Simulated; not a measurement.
C2H6BN can be A, `CB1CN1`, or B, `CC1BN1`.

Computed with an electronic-structure code on PBE0-D4/def2-TZVP structures; ΔE is electronic, products minus reactants. CCSD(T)/CBS adds triple-zeta CCSD(T) − MP2 to the extrapolated MP2 energy (def2 sets, frozen cores). DFT in def2-TZVPP. B3LYP here is the variant with VWN-RPA as its local correlation; programs differ in this.

A:

Z-matrix (Å, degrees):
```
C
B 1 1.548
H 1 1.094 2 110.2
H 1 1.094 2 110.2 3 116.7
H 1 1.092 2 113.2 3 -121.7
C 2 1.565 1 153.3 3 -58.4
N 2 1.347 1 146.7 3 121.8
H 6 1.091 2 121.7 1 -79.0
H 6 1.090 2 121.8 1 79.2
H 7 1.002 2 158.0 1 0.8
```

B:

Z-matrix (Å, degrees):
```
C
C 1 1.507
H 1 1.096 2 112.0
H 1 1.094 2 110.3 3 119.6
H 1 1.093 2 111.3 3 -120.9
B 2 1.564 1 123.9 3 139.4
N 2 1.468 1 118.5 3 77.5
H 2 1.092 1 113.5 3 -61.1
H 6 1.184 2 155.5 1 75.9
H 7 1.003 2 135.6 1 -66.5
```

Which is lower in electronic energy at CCSD(T)/CBS, and by how much? (Best estimate.)

Computed: A, by 41.6 kJ/mol.

Give E(B) − E(A) in kJ/mol with LDA (SPW92), B3LYP-D4, BLYP-D4, CCSD/def2-TZVPP, MP2/def2-TZVPP, PBE0-D4, CCSD(T)/def2-SVP. (Estimate.)

The program gave: LDA (SPW92) 43.3, B3LYP-D4 43.9, BLYP-D4 42.7, CCSD/def2-TZVPP 43.0, MP2/def2-TZVPP 42.7, PBE0-D4 45.0, CCSD(T)/def2-SVP 37.1. None reverses the order clearly.

Does the order hold for the free energy at 298.15 K (harmonic terms from PBE0-D4)? (Estimate.)

The calculation gave: Yes: G(B) − G(A) = +43.2 kJ/mol.

Largest T1 diagnostic: 0.013.

Leaving LDA and LC-ωPBE aside and taking each functional with its dispersion term where it has one, the values, not all of them listed here, spread over 6.8 kJ/mol, from ωB97X-V to B97M-V. At CCSD(T), def2-SVP lies −4.5 kJ/mol from the extrapolated value and def2-TZVPP +0.6 kJ/mol.

Wall-clock times of runs on species here (10 atoms): BLYP-D4/def2-TZVPP single point (2 runs), 2.3 to 2.4 s each; PBE0-D4/def2-TZVPP single point (2 runs), 2.8 s each; B3LYP-D4/def2-TZVPP single point (2 runs), 4.1 to 4.2 s each; wB97X-V/def2-TZVPP single point (2 runs), 8.5 s each; PBE0-D4/def2-TZVP relaxation (2 runs), 19 to 21 s each; PBE0-D4/def2-TZVP vibrational analysis (2 runs), 2 to 2.2 min each. They ran on 2 threads of Arm Neoverse V1. The hosts were shared, and the program was a development build.
